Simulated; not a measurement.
Values are calculated unless marked as measured or tabulated.
The einsteinium ion Es4+, 95 electrons, occupied as [Xe] 4f14 5d10 5f9 6s1 6p6 6f1 (not the ground configuration). Level of theory: Dirac Kohn-Sham, Wu-Cohen GGA, spin-unpolarised, spherical densities, finite nucleus; open shells fill j = l - 1/2 first; Fermi nuclear charge, rms radius 5.85 fm (estimated from 0.836 A^(1/3) + 0.57 fm) (a radial shooting solver on a logarithmic mesh with Libxc functionals).

Normalised radial functions P(r) = r R(r) (large component), r in bohr:

| r | 5f5/2 | 6f5/2 |
|---|---|---|
| 0.001806 | 0.0000 | 0.0000 |
| 0.002487 | 0.0000 | 0.0000 |
| 0.003425 | 0.0000 | 0.0000 |
| 0.004717 | 0.0000 | 0.0000 |
| 0.006496 | 0.0001 | 0.0000 |
| 0.008945 | 0.0002 | 0.0000 |
| 0.01232 | 0.0006 | 0.0001 |
| 0.01696 | 0.0017 | 0.0004 |
| 0.02318 | 0.0047 | 0.0012 |
| 0.03192 | 0.0132 | 0.0034 |
| 0.04395 | 0.0346 | 0.0090 |
| 0.06053 | 0.0836 | 0.0218 |
| 0.08336 | 0.1807 | 0.0470 |
| 0.1148 | 0.3356 | 0.0872 |
| 0.1581 | 0.5069 | 0.1312 |
| 0.2177 | 0.5647 | 0.1445 |
| 0.2974 | 0.3518 | 0.0859 |
| 0.4096 | -0.1720 | -0.0532 |
| 0.564 | -0.7665 | -0.2017 |
| 0.7768 | -1.0696 | -0.2477 |
| 1.07 | -0.9574 | -0.1365 |
| 1.473 | -0.6172 | 0.0984 |
| 2.029 | -0.2860 | 0.3726 |
| 2.794 | -0.0872 | 0.5618 |
| 3.817 | -0.0163 | 0.5620 |
| 5.256 | -0.0014 | 0.3352 |
| 7.238 | 0.0000 | 0.1038 |
| 9.968 | 0.0000 | 0.0128 |

5f5/2: eigenvalue -59.118 eV, 1 radial node at r = 0.374 bohr, <r> = 1.02 bohr, 90 % of the charge inside 1.58 bohr. 6f5/2: eigenvalue -18.381 eV, 2 radial nodes at r = 0.368, 1.31 bohr, <r> = 3.62 bohr, 90 % of the charge inside 5.25 bohr.

The calculation behind this took 0.21 s (wall time) on one thread of Arm Neoverse V2. The host was shared with other jobs.
